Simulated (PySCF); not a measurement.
Isomers of C4H12GeSi. Theory: PBE0-D3(BJ)/def2-SVP geometry optimisation, gas phase in PySCF 2.14.0. Energies are electronic, without zero-point or thermal terms, for one conformer each. No frequencies were run at this level. Point groups hold within 0.08 Å.

Question: Rank from lowest to highest electronic energy at this level (kcal/mol).
A. `[CH3:1][C@@H:2]1[CH2:3][C@H:4]1[SiH2:5][GeH3:6]` with C3–C4–Si5–Ge6 150°
B. `[SiH3:1][CH2:2][GeH2:3][CH:4]1[CH2:5][CH2:6]1` with Si1–C2–Ge3–C4 51°, C2–Ge3–C4–C5 -84°

Answer: A (0.0), B (5.2).

| SMILES | E (Eh) | E rel (kcal/mol) | dipole (D) | point group | A, B, C (MHz) |
| --- | --- | --- | --- | --- | --- |
| C[C@@H]1C[C@H]1[SiH2][GeH3] | -2525.08596 | 0.0 | 1.25 | C1 | 3381, 793.8, 674.9 |
| [SiH3][CH2][GeH2][CH]1CC1 | -2525.07771 | 5.2 | 0.71 | C1 | 2514, 1287, 915.2 |

Question: How do the relative energies change in single points at KT2/pcSseg-1 (no added dispersion term) on the same geometries?

Answer: 
```tsv
SMILES	PBE0-D3(BJ)/def2-SVP (kcal/mol)	KT2/pcSseg-1 (kcal/mol)	shift
C[C@@H]1C[C@H]1[SiH2][GeH3]	0.0	0.0	0.0
[SiH3][CH2][GeH2][CH]1CC1	5.2	4.5	-0.7
```

Each column counts from its own lowest isomer. The order is unchanged; the largest shift is 0.7 kcal/mol.

Question: As an exercise, what shares would exp(−E/RT) give at 2000 K from these electronic energies alone (no entropy, no degeneracies)?

Answer: RT = 3.974 kcal/mol: C[C@@H]1C[C@H]1[SiH2][GeH3] 78.6 %, [SiH3][CH2][GeH2][CH]1CC1 21.4 %.

Wall time of the runs with 18 atoms in the input: KT2/pcSseg-1 NMR shielding (2 runs), 37 to 39 s each; PBE0-D3(BJ)/def2-SVP geometry optimisation (2 runs), 2.4 to 2.6 min each. They ran on one thread of Arm Neoverse V1 or Arm Neoverse V2. Each time covers all that its run computed. The hosts were shared with other jobs.
